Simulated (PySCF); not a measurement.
Ranking problems on computed properties.

Species are written as SMILES; each is one conformer at its optimised geometry, gas phase, non-relativistic unless stated. Electronic properties by PySCF.

Dipoles, sizes and rotational constants follow the conformer. The torsions of the flexible species, by atom-mapped SMILES:
- `[CH3:1][CH:2][C@@H:3]([CH2:4][F:5])[Si:6]([F:7])([F:8])[F:9]`: C1–C2–C3–C4 136°, C2–C3–C4–F5 -66°, C2–C3–Si6–F7 60°
- `[CH2+:1][C:2]1[CH2:3][C@H:4]1[O:5][CH2:6][CH2:7][Cl:8]`: C3–C4–O5–C6 -163°, C4–O5–C6–C7 94°, O5–C6–C7–Cl8 178°
- `[CH3:1]/[C:2]=[CH:3]\[C@@H:4]([CH3:5])[CH:6]([F:7])[F:8]`: C2–C3–C4–C5 120°, C3–C4–C6–F7 174°
- `[CH3:1][C:2]1[CH2:3][CH2:4][C@:5]1([F:6])[CH2:7][F:8]`: C4–C5–C7–F8 -51°
- `[CH2:1]=[CH:2][CH:3]/[C:4](=[CH:5]/[F:6])[CH2:7][Cl:8]`: C1–C2–C3–C4 180°, C2–C3–C4–C5 -178°, C3–C4–C7–Cl8 -71°
- `[CH:1]#[C:2][C:3](=[O:4])[NH:5][CH2:6][C:7]#[C:8][CH2:9]`: C2–C3–N5–C6 -178°, C3–N5–C6–C7 126°
- `[CH2:1][C:2]#[C:3][C@@H:4]([C:5]#[N:6])/[CH:7]=[N:8]/[CH3:9]`: C3–C4–C7–N8 124°

The conformers of `F[C@@]12[CH]C[C@@H](C1)[C@H]2Cl` [doublet state] aren't listed.

(1) Rank by isotropic g value, lowest first (unrestricted B3LYP/pcH-1, mean-field spin–orbit at GFN2-xTB geometries).
A. `[CH2+][C]1C[C@H]1OCCCl` [radical]
B. `C[CH][C@@H](CF)[Si](F)(F)F` [radical]
C. `F[C@@]12[CH]C[C@@H](C1)[C@H]2Cl` [radical]
D. `C/[C]=C\[C@@H](C)C(F)F` [radical]

(2) By how much do the two ends of that ranking differ?

(3) Rank by smallest rotational constant, lowest first (GFN2-xTB).
A. `C#CC(=O)NCC#C[CH2]` [radical]
B. `C[C]1CC[C@]1(F)CF` [radical]
C. `[C@@H](C#C[CH2])(/C=N/C)C#N` [radical]
D. `[CH2+][C]1C[C@H]1OCCCl` [radical]
E. `FC(F)[C@H](C)/C=[C]\C` [radical]
F. `C=C[CH]/C(=C/F)CCl` [radical]

(4) By how much do the two ends of that ranking differ?

Answers

(1) D (2.00222), C (2.00260), B (2.00291), A (2.00914).

(2) By 0.00692, between `[CH2+][C]1C[C@H]1OCCCl` [charge +1 and doublet state] and `C/[C]=C\[C@@H](C)C(F)F` [doublet state].

(3) D (0.550 GHz), A (0.621 GHz), C (0.691 GHz), F (0.779 GHz), E (1.039 GHz), B (1.680 GHz).

(4) By 1.130 GHz, between `C[C]1CC[C@]1(F)CF` [doublet state] and `[CH2+][C]1C[C@H]1OCCCl` [charge +1 and doublet state].

Run times: 8 timed runs behind this (inputs of 15 to 17 atoms) needed 63 s to 2.3 min of wall time each (median 87 s), on one thread of various AMD EPYC and Arm Neoverse processors. The hosts were shared, so the times are rough.
